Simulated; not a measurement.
The chlorine ion Cl7+, 10 electrons, occupied as [Ne]. Calculated with a radial shooting solver on a logarithmic mesh with Libxc functionals: Dirac Kohn-Sham, B86b exchange with PBE correlation, spin-unpolarised, spherical densities, point nucleus.

Radial electron density D(r) = 4 pi r^2 rho(r):

r (bohr)  D(r) (e/bohr)
0.009362          2.655
0.01171           3.824
0.01477           5.462
0.01863           7.595
0.02349           10.21
0.02939           13.05
0.03706           15.99
0.04674           18.38
0.05848           19.53
0.07375           19.07
0.093             17.05
0.1173            14.52
0.1467            13.10
0.1851            13.86
0.2334            16.46
0.2943            18.64
0.3682            17.99
0.4643            13.85
0.5856            8.085
0.7385            3.383
0.9239           0.9953
1.165            0.1718
1.469           0.01590
1.838         0.0007647

D(r) has 2 maxima, at r = 0.0618, 0.316 bohr, and minima at 0.154 bohr, inside which lie 2.19 electrons.

Run time: the run behind this needed 0.05 s of wall time on one thread of Arm Neoverse V2. The host was shared with other jobs, which can slow a run.
